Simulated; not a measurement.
Species: Th3+. Configuration: [Hg] 5f1 6p5 7s1 (not the ground configuration).

Method: scalar-relativistic Kohn-Sham, PBE, spin-polarised, spherical densities, finite nucleus; open shells are filled with parallel spins first (spin-orbit coupling, left out, can overturn this in heavy ions); Fermi nuclear charge, rms radius 5.7848 fm; computed with a radial shooting solver on a logarithmic mesh with Libxc functionals.

Energy parts (eV):
total: -719233.83
kinetic: 837422.30
electron-nucleus: -1811024.93
Hartree: 266686.48
exchange-correlation: -12317.68

Orbitals (lengths in bohr, moments of r in powers of bohr; <r^-3> diverges for s and p1/2; r(max) is where P^2 peaks):
orbital  occ.  eigenvalue (eV)  <r^-3>   <1/r>      <r>    r(max)
1s up       1        -109933.2       -   117.9  0.01410  0.008453
1s down     1        -109933.1       -   117.9  0.01410  0.008453
2s up       1        -20406.54       -   27.78  0.05924   0.04996
2s down     1        -20406.52       -   27.78  0.05924   0.04996
2p up       3        -17093.66   43280   23.49  0.05487   0.04243
2p down     3        -17093.62   43280   23.49  0.05487   0.04243
3s up       1        -5131.585       -   10.26   0.1528    0.1412
3s down     1        -5131.479       -   10.26   0.1528    0.1412
3p up       3        -4205.981   10410   9.045   0.1565    0.1434
3p down     3        -4205.869   10410   9.045   0.1565    0.1434
3d up       5        -3372.660    1179   8.413   0.1422    0.1171
3d down     5        -3372.568    1179   8.413   0.1422    0.1171
4s up       1        -1306.895       -   4.469   0.3318    0.3150
4s down     1        -1306.793       -   4.468   0.3318    0.3150
4p up       3        -1004.067    2702   3.953   0.3565    0.3356
4p down     3        -1003.971    2701   3.953   0.3564    0.3356
4d up       5        -689.0504   277.6   3.570   0.3706    0.3390
4d down     5        -688.9455   277.6   3.570   0.3706    0.3390
4f up       7        -351.7656   61.16   3.221   0.3702    0.2963
4f down     7        -351.6303   61.16   3.221   0.3702    0.2963
5s up       1        -305.2542       -   1.993   0.6980    0.6600
5s down     1        -304.8675       -   1.994   0.6977    0.6599
5p up       3        -213.0867   616.2   1.722   0.7859    0.7329
5p down     3        -212.5946   617.6   1.724   0.7850    0.7327
5d up       5        -113.6973   50.54   1.415   0.9319    0.8353
5d down     5        -112.9903   50.85   1.419   0.9294    0.8344
6s up       1         -69.5231       -  0.8567    1.531     1.415
6s down     1         -68.0435       -  0.8592    1.528     1.412
6p up       3         -46.7956   106.8  0.6999    1.840     1.672
6p down     2         -45.2311   107.0  0.7003    1.840     1.670
5f up       1         -27.0134   4.524  0.8620    1.521     1.158
5f down     0         -25.7291   4.642  0.8703    1.509     1.146
7s up       1         -23.1491       -  0.3865    3.305     3.110
7s down     0         -21.8189       -  0.3862    3.301     3.122

The highest occupied level is 7s up at -23.149 eV. The configuration is held as typed, so some empty levels lie below it. The electron density at the nucleus is 5.728e+06 e/bohr^3 (large components only). Summed over all electrons, <r^2> = 59.53 bohr^2, which gives a Langevin (diamagnetic) susceptibility term of -47.1 x 10^-6 cm^3/mol.

The run behind this took 0.42 s of wall time on one thread (processor not recorded).
